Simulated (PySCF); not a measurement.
## Dipole moment and polarisability of `C=C[Si](N)(N)O[SiH3]`

Species: C2H10N2OSi2.
Structure used (GFN2-xTB), in Å, numbered top down from 1:
```xyz
17
C2H10N2OSi2 angstrom
C     -2.058   -0.479   -1.758
C     -1.073   -0.787   -0.932
Si    -0.244    0.399    0.267
N     -0.459    2.017   -0.305
N     -0.881    0.154    1.851
O      1.348    0.035    0.393
Si     2.611   -0.962    0.475
H     -2.461    0.520   -1.802
H     -2.510   -1.200   -2.424
H     -0.706   -1.806   -0.926
H     -0.099    2.770    0.260
H     -0.260    2.205   -1.275
H     -1.823    0.447    2.041
H     -0.286    0.344    2.640
H      2.850   -1.512   -0.861
H      3.710   -0.101    0.913
H      2.333   -2.031    1.435
```

Level: wB97X-D/def2-SVPD (PySCF), static field, nuclei fixed, core orbitals frozen in the response. The polarisability tensor in these axes (au):

```
x   97.95 -3.37 10.88
y   -3.37 87.06  0.56
z   10.88  0.56 90.88
```

Give the principal values, the mean and the anisotropy Δα = √{½[(α1 − α2)² + (α2 − α3)² + (α1 − α3)²]}.

Principal values 81.79, 87.93 and 106.16 au; mean 91.96 au = 13.63 Å³ = 15.16 × 10⁻⁴⁰ C²·m²/J; Δα = 21.95 au (24 % of the mean).

What is the dipole moment, and where does it point?

(-0.06, 0.98, 0.14) D, 1.00 D in size, pointing from the negative to the positive side. Measured along this direction, the outermost atoms are H17 and H10 at the negative end and H11 at the positive end.

Along which axes do the principal values lie, and how far do the nuclei extend along each?

Largest value along (0.81, -0.13, 0.57), where the nuclei span 6.81 Å; middle along (-0.16, 0.89, 0.42), 4.77 Å; least along (-0.56, -0.44, 0.70), 3.97 Å. The response follows the extents in order.

Traceless (Buckingham) quadrupole moment about the centre of nuclear charge: eigenvalues?

-3.94, -0.85, 4.78 D·Å. The values depend on the origin, since the dipole doesn't vanish. The electronic extent ⟨r²⟩ about the same centre is 1348 bohr², a root-mean-square distance of 2.29 Å for the 72 electrons.

Molar refractivity from α?

Lorentz–Lorenz: R = (4π/3)N_A α = 2.5225 cm³/(mol·Å³) × 13.63 Å³ = 34.4 cm³/mol, in the limit of long wavelengths.

Geometry: GFN2-xTB, one conformer, isolated molecule.

These values come from a run that also computed excited states. The run took 1.7 min on Arm Neoverse N1, one thread, no GPU, shared host with 64 logical CPUs at a one-minute load of 60, and the process peaked at 1.0 GiB of memory.
